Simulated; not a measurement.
The americium ion Am53+, 42 electrons, occupied as [Kr] 4d6.

All-electron calculation, Dirac Kohn-Sham, relativistic LDA (MacDonald-Vosko exchange, VWN5 correlation), spin-unpolarised, spherical densities, finite nucleus; open shells fill j = l - 1/2 first; Fermi nuclear charge, rms radius 5.9048 fm. Program: a radial shooting solver on a logarithmic mesh with Libxc functionals.

Energy parts (eV):
total: -771346.55
kinetic: 968291.73
electron-nucleus: -1885843.93
Hartree: 154427.06
exchange-correlation: -8221.41

Orbitals (lengths in bohr, moments of r in powers of bohr; <r^-3> diverges for s and p1/2; r(90%) holds 90 % of the orbital's charge):
| orbital | occ. | eigenvalue (eV) | <r^4> | <r^2> | <r^-3> | r(90%) | small-component weight |
|---|---|---|---|---|---|---|---|
| 1s1/2 | 2 | -126840.3 | 1.685e-07 | 0.0002416 | - | 0.0243 | 1.36e-01 |
| 2s1/2 | 2 | -26241.28 | 0.00002240 | 0.003533 | - | 0.0857 | 3.23e-02 |
| 2p1/2 | 2 | -25464.48 | 0.00001266 | 0.002415 | - | 0.0740 | 3.25e-02 |
| 2p3/2 | 4 | -21041.60 | 0.00002503 | 0.003570 | 39320 | 0.0880 | 2.72e-02 |
| 3s1/2 | 2 | -8683.072 | 0.0007602 | 0.02243 | - | 0.206 | 1.14e-02 |
| 3p1/2 | 2 | -8331.188 | 0.0006362 | 0.02002 | - | 0.198 | 1.13e-02 |
| 3p3/2 | 4 | -7277.991 | 0.001024 | 0.02572 | 10180 | 0.222 | 9.82e-03 |
| 3d3/2 | 4 | -6728.920 | 0.0006322 | 0.01911 | 1819 | 0.198 | 9.66e-03 |
| 3d5/2 | 6 | -6516.334 | 0.0007225 | 0.02060 | 1378 | 0.205 | 9.29e-03 |
| 4s1/2 | 2 | -3951.924 | 0.01148 | 0.09064 | - | 0.403 | 4.93e-03 |
| 4p1/2 | 2 | -3793.375 | 0.01107 | 0.08817 | - | 0.400 | 4.85e-03 |
| 4p3/2 | 4 | -3450.917 | 0.01588 | 0.1062 | 3436 | 0.437 | 4.34e-03 |
| 4d3/2 | 4 | -3207.165 | 0.01417 | 0.09834 | 611.9 | 0.428 | 4.17e-03 |
| 4d5/2 | 2 | -3138.163 | 0.01554 | 0.1032 | 455.9 | 0.437 | 4.05e-03 |

The highest occupied level is 4d5/2 at -3138.2 eV. Summed over all electrons, <r^2> = 1.797 bohr^2, which gives a Langevin (diamagnetic) susceptibility term of -1.42 x 10^-6 cm^3/mol. For comparison, the ionisation energy in NIST's Atomic Spectra Database is 3178 eV (theoretical). In exact Kohn-Sham theory the highest level is minus the ionisation energy; the functional's error, spin-orbit coupling or QED terms that a run lacks, the filling of open shells and the uncertainty of a tabulated value can all part the two. The density falls to 0.001 e/bohr^3 at r = 0.83 bohr. The electron density at the nucleus is 7.735e+06 e/bohr^3.

Beside tabulated values, note that spin-unpolarised runs miss the spin-polarisation part of the exchange energy of open shells.

Time and hardware: the calculation behind this needed 0.1 s of wall time on one thread (processor not recorded).
